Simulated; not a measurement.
Someone proposes this structure and relaxes it. [Cu(NH3)4]2+, multiplicity 2.

```xyz
17

Cu     0.0531     0.0051    -0.0272
N     -1.2515     1.6917    -0.0170
H     -0.7516     2.5214    -0.1188
H     -1.7391     1.6974     0.8722
H     -1.9216     1.6311    -0.7598
N     -1.6314    -1.2009    -0.0044
H     -2.5424    -0.7187    -0.1027
H     -1.6960    -1.7343     0.8772
H     -1.6092    -1.8973    -0.7453
N      1.1970    -1.6845     0.0145
H      1.1093    -2.2174    -0.8189
H      0.9716    -2.2768     0.7873
H      2.2311    -1.4739     0.1137
N      1.6698     1.2504    -0.0259
H      1.5000     2.0837    -0.5512
H      2.5021     0.8181    -0.4222
H      1.9086     1.5049     0.9284
```
Charge +2, spin multiplicity 2.

Calculation: PBE0/def2-TZVP, unrestricted.

After 15 energy evaluations the energy has fallen by 5.58 kcal/mol and the intended bonds are there, in a shape that is four-coordinate with largest angles of 159° and 159°. The end point (D2d): minimum.

Final distances Cu1–N2 2.050 Å, Cu1–N6 2.050 Å, Cu1–N10 2.050 Å, Cu1–N14 2.050 Å; angles at Cu1 92, 92, 92, 92, 159, 159°.

No other multiplicity that converged ends lower. At the end point <S²> = 0.75. Bonds are judged by distance (1.2 times the sum of covalent radii, 1.32 for bridging hydrogen, 1.5 where pieces are held stiffly; atoms across a flat four-ring of two O, N, S or halogen bridges, and doubly bridged s-block atoms, are not joined).
